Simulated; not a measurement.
A nudged elastic band was laid between two geometries of C2H10OSSi2 (16 atoms, charge 0, multiplicity 1).

Method: RKS PBE0-D4/6-31G.

- movable images: 7
- climbing image: yes
- spring: 5.0 eV/Å²
- optimiser: quadratic models (default)
- start path: IDPP
- force threshold: 0.05 eV/Å
- iteration limit: 20
- end points: relaxed

Initial state:

```xyz
16
Properties=species:S:1:pos:R:3
C -0.594 -2.336 -0.698
S -1.769 -0.871 -0.591
Si -0.323 0.776 -0.090
C 1.274 0.492 -1.081
O -1.105 2.259 -0.519
Si 0.028 0.945 2.224
H -1.218 -3.205 -0.907
H -0.075 -2.487 0.251
H 0.123 -2.200 -1.509
H 1.931 1.360 -0.963
H 1.806 -0.393 -0.719
H 1.057 0.361 -2.146
H -1.502 2.398 -1.393
H 0.563 -0.374 2.717
H 1.042 2.009 2.540
H -1.262 1.244 2.927
```

Final state:

```xyz
16
Properties=species:S:1:pos:R:3
C 0.465 -2.290 -0.879
S -1.235 -1.513 -0.666
Si -0.644 0.559 -0.019
C 0.838 1.114 -1.070
O -2.033 1.561 -0.266
Si -0.243 0.656 2.290
H 0.284 -3.331 -1.148
H 1.027 -2.253 0.056
H 1.018 -1.798 -1.679
H 1.049 2.170 -0.872
H 1.732 0.533 -0.821
H 0.629 0.994 -2.138
H -2.501 1.593 -1.115
H -1.480 0.283 3.050
H 0.851 -0.327 2.620
H 0.221 2.026 2.702
```

Problem. Which bonds break or form, and what moves?

Solution. No bond is made or broken. The dihedral S2–Si3–Si6–H16 goes from -60 to 177°.

Problem. What energy profile does the band end with?

Solution. The run converged. The highest image is number 4 of 0 to 8, 1.2 kcal/mol above the ends, which have the same energy within 2 meV. A vibrational analysis at the climbing image gives one clearly imaginary mode, 108i cm⁻¹: a first-order saddle point. Limits of this set-up: no polarisation functions.

```tsv
image	path coordinate (Å)	energy (kcal/mol)	dihedral S2–Si3–Si6–H16 (°)
0	0.00	0.0	-60
1	0.61	0.2	-76
2	1.22	0.6	-91
3	1.83	1.0	-106
4	2.44	1.2	-122
5	3.05	1.0	-137
6	3.67	0.6	-153
7	4.28	0.2	-168
8	4.90	0.0	177
```

Problem. What is the geometry of the highest image?

Solution. 
```xyz
16
Properties=species:S:1:pos:R:3:forces:R:3
C 0.286 -2.337 -0.874 -0.01 -0.01 0.00
S -1.347 -1.429 -0.656 0.02 0.00 -0.01
Si -0.600 0.594 -0.018 -0.03 -0.01 -0.02
C 0.918 1.024 -1.075 -0.01 0.00 0.00
O -1.918 1.682 -0.295 0.02 0.01 0.03
Si -0.179 0.723 2.298 -0.01 0.00 0.02
H 0.024 -3.356 -1.155 0.01 0.00 0.00
H 0.847 -2.357 0.062 0.00 0.00 0.00
H 0.880 -1.881 -1.666 0.00 0.00 0.00
H 1.207 2.064 -0.892 0.00 0.00 0.00
H 1.768 0.383 -0.816 0.00 0.00 0.00
H 0.702 0.904 -2.142 0.00 0.00 0.01
H -2.381 1.718 -1.147 0.00 0.00 0.00
H -0.504 -0.586 2.959 -0.01 0.00 -0.01
H 1.278 1.020 2.545 0.00 0.01 -0.02
H -1.003 1.813 2.915 0.00 0.01 -0.01
```

Problem. What are the harmonic wavenumbers there?

Solution. 108i, 22, 107, 135, 140, 150, 184, 207, 225, 235, 307, 383, 484, 505, 519, 680, 689, 759, 824, 850, 875, 909, 921, 951, 1004, 1018, 1357, 1406, 1500, 1505, 1524, 1527, 2168, 2195, 2214, 3074, 3101, 3179, 3181, 3209, 3226, 3787 cm⁻¹.

Time of the run: 4.6 min on 1 thread of Arm Neoverse V1 (shared host), peak memory 0.23 GiB.
